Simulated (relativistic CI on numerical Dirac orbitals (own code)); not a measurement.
# Crystal-field levels of Sg³⁺, 6d3

Calculated by Dirac-Coulomb-Breit CI, KLI orbitals optimised for each configuration, model QED (radiative potential, 1s self-energy scaled to tabulated hydrogen-like ionisation energies), valence Slater integrals scaled by 0.9, one configuration in a parametric crystal field (own radial code). With so little scaling, terms lie 10 to 35 % too far apart, which can change the order of excited levels.

Field parameters in Wybourne normalisation: D3d B²₀ = −7Dσ, B⁴₀ = −14Dq − 21Dτ, B⁴₃ = −14√(10/7) Dq; D4h B²₀ = −7Ds, B⁴₀ = 21(Dq − Dt), B⁴₄ = 21√(5/14) Dq; Td as Oh with Dq negative (B⁴₀ = 21Dq, B⁴₄ = √(5/14) B⁴₀). The field is a parameter set, without covalency.

S and J are read from ⟨S²⟩ = S(S + 1) and ⟨J²⟩ = J(J + 1) of each level; they are not fictitious spins.

D3d, 10Dq = 26250, Dσ = 740, Dτ = -90 cm⁻¹, the lowest 16 levels:

| E (cm⁻¹) | Degeneracy | Irrep | S | J |
| --- | --- | --- | --- | --- |
| 0.0 | 2 | Γ5+Γ6 | 1.41 | 2.95 |
| 402 | 2 | Γ4 | 1.43 | 2.99 |
| 10670 | 2 | Γ5+Γ6 | 0.72 | 3.62 |
| 11392 | 2 | Γ4 | 0.69 | 3.73 |
| 13275 | 2 | Γ4 | 0.57 | 3.82 |
| 13395 | 2 | Γ5+Γ6 | 0.57 | 3.80 |
| 14553 | 2 | Γ4 | 0.57 | 3.41 |
| 21759 | 2 | Γ4 | 0.82 | 3.43 |
| 23746 | 2 | Γ4 | 0.89 | 3.78 |
| 24463 | 2 | Γ5+Γ6 | 0.91 | 3.80 |
| 27075 | 2 | Γ4 | 1.36 | 3.20 |
| 27810 | 2 | Γ5+Γ6 | 1.35 | 2.96 |
| 27868 | 2 | Γ4 | 1.38 | 2.82 |
| 28726 | 2 | Γ4 | 1.26 | 3.43 |
| 28854 | 2 | Γ5+Γ6 | 1.30 | 3.40 |
| 29623 | 2 | Γ4 | 1.41 | 3.34 |

Principal g values of the ground doublet: 0.00, 0.00, 3.71.

Td, 10Dq = -9800 cm⁻¹, the lowest 10 levels:

| E (cm⁻¹) | Degeneracy | Irrep | S | J |
| --- | --- | --- | --- | --- |
| 0.0 | 4 | Γ8 | 1.25 | 2.21 |
| 5858 | 2 | Γ7 | 1.47 | 2.66 |
| 8765 | 4 | Γ8 | 1.42 | 3.15 |
| 10944 | 4 | Γ8 | 0.99 | 3.26 |
| 12175 | 2 | Γ6 | 1.35 | 3.98 |
| 13503 | 4 | Γ8 | 1.15 | 3.40 |
| 13985 | 2 | Γ7 | 1.11 | 3.39 |
| 15177 | 2 | Γ6 | 0.98 | 3.95 |
| 17241 | 4 | Γ8 | 0.80 | 4.22 |
| 17482 | 2 | Γ6 | 0.95 | 2.17 |

Td, 10Dq = -16100 cm⁻¹, the lowest 16 levels:

| E (cm⁻¹) | Degeneracy | Irrep | S | J |
| --- | --- | --- | --- | --- |
| 0.0 | 4 | Γ8 | 1.04 | 2.89 |
| 7780 | 2 | Γ7 | 1.48 | 2.73 |
| 10286 | 4 | Γ8 | 1.29 | 3.26 |
| 11557 | 4 | Γ8 | 1.26 | 3.24 |
| 13923 | 2 | Γ6 | 1.38 | 3.95 |
| 17342 | 4 | Γ8 | 0.99 | 3.36 |
| 17890 | 2 | Γ7 | 0.84 | 3.42 |
| 18465 | 2 | Γ6 | 0.77 | 4.19 |
| 20586 | 4 | Γ8 | 0.70 | 4.21 |
| 21012 | 2 | Γ6 | 0.78 | 2.43 |
| 23481 | 4 | Γ8 | 0.93 | 3.15 |
| 27462 | 2 | Γ7 | 1.28 | 3.40 |
| 28815 | 4 | Γ8 | 1.37 | 4.03 |
| 29478 | 2 | Γ6 | 1.33 | 3.98 |
| 29910 | 4 | Γ8 | 1.02 | 3.77 |
| 32369 | 4 | Γ8 | 0.97 | 3.19 |

D4h, 10Dq = 17400, Ds = -1310, Dt = -260 cm⁻¹, the lowest 16 levels:

| E (cm⁻¹) | Degeneracy | Irrep | S | J |
| --- | --- | --- | --- | --- |
| 0.0 | 2 | Γ6 | 1.38 | 2.73 |
| 443 | 2 | Γ7 | 1.41 | 2.81 |
| 9477 | 2 | Γ6 | 0.87 | 3.43 |
| 10847 | 2 | Γ7 | 0.85 | 3.53 |
| 12892 | 2 | Γ7 | 0.65 | 3.81 |
| 12893 | 2 | Γ6 | 0.72 | 3.70 |
| 14502 | 2 | Γ6 | 0.65 | 3.40 |
| 17635 | 2 | Γ7 | 1.32 | 2.98 |
| 19197 | 2 | Γ6 | 1.37 | 3.59 |
| 19788 | 2 | Γ6 | 1.30 | 2.76 |
| 21335 | 2 | Γ7 | 1.29 | 3.58 |
| 21963 | 2 | Γ7 | 1.07 | 3.30 |
| 22974 | 2 | Γ6 | 1.29 | 3.61 |
| 23350 | 2 | Γ7 | 1.27 | 3.17 |
| 24601 | 2 | Γ7 | 1.02 | 3.73 |
| 25971 | 2 | Γ6 | 0.76 | 3.81 |

Principal g values of the ground doublet: 0.41, 0.41, 3.23.

D3d, 10Dq = 26950, Dσ = 400, Dτ = 450 cm⁻¹, the lowest 10 levels:

```json
{"E (cm⁻¹)": "0.0", "Degeneracy": "2", "Irrep": "Γ5+Γ6", "S": "1.39", "J": "3.02"}
{"E (cm⁻¹)": "246", "Degeneracy": "2", "Irrep": "Γ4", "S": "1.43", "J": "3.03"}
{"E (cm⁻¹)": "8974", "Degeneracy": "2", "Irrep": "Γ5+Γ6", "S": "0.73", "J": "3.66"}
{"E (cm⁻¹)": "12017", "Degeneracy": "2", "Irrep": "Γ4", "S": "0.65", "J": "3.76"}
{"E (cm⁻¹)": "13073", "Degeneracy": "2", "Irrep": "Γ4", "S": "0.56", "J": "3.78"}
{"E (cm⁻¹)": "13595", "Degeneracy": "2", "Irrep": "Γ5+Γ6", "S": "0.57", "J": "3.89"}
{"E (cm⁻¹)": "14266", "Degeneracy": "2", "Irrep": "Γ4", "S": "0.56", "J": "3.48"}
{"E (cm⁻¹)": "22730", "Degeneracy": "2", "Irrep": "Γ4", "S": "0.73", "J": "3.52"}
{"E (cm⁻¹)": "23834", "Degeneracy": "2", "Irrep": "Γ4", "S": "0.76", "J": "3.70"}
{"E (cm⁻¹)": "26658", "Degeneracy": "2", "Irrep": "Γ5+Γ6", "S": "0.85", "J": "3.79"}
```

Principal g values of the ground doublet: 0.00, 0.00, 3.66.

Levels of this model without a field, named by their leading LS term: 4F_3/2 0, 4F_5/2 6438, 4F_7/2 11118, 4P_3/2 13031, 4F_9/2 13617, 4P_1/2 15195, 2G_7/2 21097, 2H_9/2 22101 cm⁻¹.
